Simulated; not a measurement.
Values are calculated unless marked as measured or tabulated.
Species: Ar III. Configuration: [Ne] 3s2 3p4 (the NIST ground configuration).

Code: a radial shooting solver on a logarithmic mesh with Libxc functionals. Model: non-relativistic Kohn-Sham, XLYP, spin-polarised, spherical densities, point nucleus; open shells are filled with parallel spins first.

Energy parts (eV):
part                      energy
total                 -14316.079
kinetic                14301.720
electron-nucleus      -33616.244
Hartree                 5820.862
exchange-correlation    -822.417

Orbitals (lengths in bohr, moments of r in powers of bohr):
orbital,occ.,eigenvalue (eV),<r^4>
1s up,1,-3140.002,0.0002560
1s down,1,-3139.537,0.0002559
2s up,1,-324.7948,0.07571
2s down,1,-324.3981,0.07538
2p up,3,-260.1948,0.06591
2p down,3,-259.6177,0.06558
3s up,1,-51.1955,6.631
3s down,1,-48.6725,6.969
3p up,3,-36.3024,10.64
3p down,1,-33.9482,11.72
3d up,0,-15.5334,47.05
3d down,0,-13.9158,64.68
4s up,0,-13.7975,271.1

The highest occupied level is 3p down at -33.948 eV. The density falls to 0.001 e/bohr^3 at r = 3.20 bohr. The spin density at the nucleus is -0.0613 e/bohr^3 (1s -0.3170, 2s 0.1495, 3s 0.1062), a Fermi contact field of -3.21 T. Spin moment in Bohr magnetons: 2. For comparison, the ionisation energy in NIST's Atomic Spectra Database is 40.74 eV (semi-empirical). In exact Kohn-Sham theory the highest level is minus the ionisation energy, but local and semilocal functionals leave it too shallow, through self-interaction and a potential that decays too fast; potentials with the right tail come closer. Virial ratio -V/T = 2.00100. Summed over all electrons, <r^2> = 15.67 bohr^2, which gives a Langevin (diamagnetic) susceptibility term of -12.4 x 10^-6 cm^3/mol.

Cost: the run behind this took 0.17 s (wall time) on one thread of Arm Neoverse N1. The host was shared, so the time is rough.
